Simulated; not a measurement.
Consider the ligand exchange at a Ge–C bond: `[SiH3]C#[C][GeH3]` + `CCN` → `CC[NH][GeH3]` + `C#C[SiH3]`.

Gas-phase electronic energies from the program, PBE0-D4/def2-TZVP geometries. CBS: MP2 limit from def2 TZ/QZ plus the TZ coupled-cluster correction, frozen cores. Functionals use def2-TZVPP. For Ge outer-core shells are correlated without core-valence functions, which leaves a few kJ/mol of doubt a bond. Scalar relativity is left out up to krypton. Each species was taken in one conformer, which may not be the lowest.

`[SiH3]C#[C][GeH3]`:

Cartesian coordinates in Å:
```
Si -1.401 -0.390 -1.984
C -0.359 -0.100 -0.517
C 0.332 0.093 0.462
Ge 1.411 0.393 1.999
H -1.564 0.882 -2.731
H -0.752 -1.399 -2.857
H -2.730 -0.887 -1.553
H 1.939 1.831 1.953
H 2.575 -0.604 1.980
H 0.548 0.181 3.248
```

`CCN`:

Cartesian coordinates in Å:
```
C 0.193 -0.684 -0.804
C 0.341 0.551 0.073
N -0.571 0.637 1.202
H 0.911 -0.677 -1.629
H -0.811 -0.739 -1.235
H 0.359 -1.597 -0.224
H 0.206 1.452 -0.534
H 1.362 0.604 0.464
H -0.457 -0.167 1.808
H -1.532 0.620 0.880
```

`CC[NH][GeH3]`:

Cartesian coordinates in Å:
```
C -0.442 -1.599 -1.143
C -0.580 -0.501 -0.108
N 0.569 0.388 -0.128
Ge 0.740 1.623 1.224
H -0.397 -1.179 -2.153
H -1.295 -2.282 -1.106
H 0.473 -2.171 -0.975
H -0.641 -0.950 0.890
H -1.535 0.027 -0.265
H 0.704 0.790 -1.046
H 1.984 2.468 0.911
H 0.912 0.836 2.534
H -0.493 2.550 1.366
```

`C#C[SiH3]`:

Cartesian coordinates in Å:
```
C 0.851 1.764 -0.105
C 0.328 0.679 -0.040
Si -0.463 -0.961 0.057
H 1.313 2.722 -0.163
H 0.377 -1.862 0.883
H -1.804 -0.822 0.677
H -0.602 -1.521 -1.309
```

```
            species  r2SCAN energy (Eh)
`[SiH3]C#[C][GeH3]`         -2446.19924
              `CCN`          -135.14136
     `CC[NH][GeH3]`         -2213.33521
        `C#C[SiH3]`          -367.99725
```

(1) Work out ΔE.

Largest T1 diagnostic among the species: 0.013.

Results:

(1) ΔE = (-2213.33521) + (-367.99725) − (-2446.19924) − (-135.14136) = 0.00814 Eh = +21.4 kJ/mol. CCSD(T)/CBS gives +18.1 kJ/mol.

The D4 term adds −3.2 kJ/mol with B3LYP and −1.7 kJ/mol with PBE0; it sums over pairs of atoms, weighted by their polarisabilities, and B3LYP, whose exchange is more repulsive, gets the larger term. Leaving LDA and LC-ωPBE aside and taking each functional with its dispersion term where it has one, the values, not all of them listed here, spread over 5.2 kJ/mol, from CAM-B3LYP-D4 to HSE06-D4. LDA lies −4.9 kJ/mol from PBE without D4.

B3LYP here is the variant with VWN-RPA as its local correlation; programs differ in this.

Wall-clock times of runs on species here (7 to 13 atoms): HSE06-D4/def2-TZVPP single point, 1 s on 2 threads; PBE0-D4/def2-TZVPP single point (4 runs), 0.85 to 4.8 s each on 2 to 4 threads; B3LYP-D4/def2-TZVPP single point (4 runs), 1.3 to 8 s each on 2 to 4 threads; LC-wPBE/def2-TZVPP single point, 4 s on 2 threads; CCSD(T)/def2-TZVPP single point (4 runs), 6 to 29 s each on 2 to 4 threads, plus one NVIDIA H100 GPU for one of the runs; PBE0-D4/def2-TZVP vibrational analysis (4 runs), 29 to 75 s each on 2 to 4 threads, plus one NVIDIA H100 GPU for one of the runs. They ran on AMD EPYC 7R13 or AMD EPYC 9R45 (where recorded). Some hosts and some GPUs were shared with other jobs. The program was a development build.
